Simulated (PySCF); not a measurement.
Al2(mu-H)2(H)4 (Al2H6), SMILES [AlH3].[AlH3] (of the two monomers; the molecule is their bridged dimer), neutral, multiplicity 1. Geometry: PBE-D3(BJ)/def2-TZVP. The isomer is the one that the SMILES or the coordinates give; other isomers of the formula were not compared.

Method: PySCF with PBE-D3(BJ)/def2-TZVP.

Harmonic wavenumbers (cm⁻¹): 193, 365, 406, 453, 466, 602, 679, 712, 718, 785, 1271, 1368, 1426, 1481, 1896, 1901, 1914, 1922. Rotational constants (GHz): 46.11, 4.551, 4.337; symmetry number 4.

Problem. Work out the zero-point energy and the ideal-gas rigid-rotor harmonic-oscillator thermochemistry at 298.15 K and 1 atm.

Solution. ZPE = ½ Σ hcν = ½ × 18558 cm⁻¹ = 26.53 kcal/mol. H − E(el) = 30.37 kcal/mol. Entropy in cal/(mol K): translation 38.20, rotation 20.63, vibration 7.44, total 66.27. G − E(el) = 10.61 kcal/mol. Cp = 20.18 cal/(mol K).
